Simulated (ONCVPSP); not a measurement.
**Pseudopotential generation for Dy: ONCV, PBE, scalar-relativistic.**

ONCVPSP 4.0.1 input, shortened (lines: element, Z, core and valence counts, functional; n l f; lmax; l rc ep ncon nbas qcut; lloc lpopt rc5 dvloc0; l nproj debl; icmod fcfact rcfact), PBE, scalar-relativistic:

```
  Dy 66.00    9    4        4      upf
    1    0    2.00
    2    0    2.00
    2    1    6.00
    3    0    2.00
    3    1    6.00
    3    2   10.00
    4    0    2.00
    4    1    6.00
    4    2   10.00
    4    3   10.00
    5    0    2.00
    5    1    6.00
    6    0    2.00
    3
    0    2.10    0.00    3    7    5.10
    1    2.10    0.00    5    9    5.30
    2    2.15    0.29    4    8    5.00
    3    1.20    0.00    3    8   14.70
    4    4    0.80    0.00
    0    2    1.30
    1    2    3.90
    2    1    3.40
    3    2    0.40
    2    0.40    0.60
```

All-electron outer shells of the reference configuration (PBE, scalar-relativistic, ld1.x):

```tsv
shell	level (eV)	outermost node (bohr)	outermost maximum (bohr)
5s	-48.92	0.63	1.16
5p	-25.35	0.67	1.33
6s	-3.75	1.57	3.48
4f	-3.11	–	0.54
```

**Question.** Does the generator finish with these settings?

**Answer.** No. ONCVPSP 4.0.1 stopped with "sratom123: lschfb convergence ERROR n,l,iter= 4 3 4": the all-electron bound-state solver failed for one shell.

The ONCVPSP run behind this lasted 0.06 s of wall time on one thread (processor not recorded). Command: `oncvpsp.x < Dy.dat > Dy.out`.
